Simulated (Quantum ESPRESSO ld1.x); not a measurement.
Results of a calculation; reference values are marked as such.
Po IV, 81 electrons, occupied as [Hg] 6p1 (the NIST ground configuration).

Code: ld1.x of Quantum ESPRESSO 7.5. Model: scalar-relativistic Kohn-Sham, LDA (Slater exchange, Perdew-Wang correlation), spin-unpolarised, spherical densities, point nucleus.

Energy parts (eV):
total: -603523.3
kinetic: 687194.6
electron-nucleus: -1508657.4
Hartree: 228558.7
exchange-correlation: -10619.2

Orbitals (lengths in bohr, moments of r in powers of bohr; r(max) is where P^2 peaks):
| orbital | occ. | eigenvalue (eV) | r(max) |
|---|---|---|---|
| 1s | 2 | -93247.917 | 0.009478 |
| 2s | 2 | -16854.924 | 0.05526 |
| 2p | 6 | -14383.220 | 0.04623 |
| 3s | 2 | -4112.629 | 0.1559 |
| 3p | 6 | -3409.279 | 0.1566 |
| 3d | 10 | -2713.762 | 0.1275 |
| 4s | 2 | -978.232 | 0.3496 |
| 4p | 6 | -747.840 | 0.3698 |
| 4d | 10 | -488.154 | 0.3749 |
| 4f | 14 | -202.870 | 0.3341 |
| 5s | 2 | -201.379 | 0.7519 |
| 5p | 6 | -135.473 | 0.8385 |
| 5d | 10 | -62.281 | 0.9964 |
| 6s | 2 | -44.094 | 1.739 |
| 6p | 1 | -30.378 | 2.108 |

The highest occupied level is 6p at -30.378 eV. The density falls to 0.001 e/bohr^3 at r = 3.67 bohr. Summed over all electrons, <r^2> = 44.17 bohr^2, which gives a Langevin (diamagnetic) susceptibility term of -35 x 10^-6 cm^3/mol.

The calculation behind this needed 0.68 s on one thread of Intel Xeon at 2.6 GHz. The host was shared, so the time is rough.
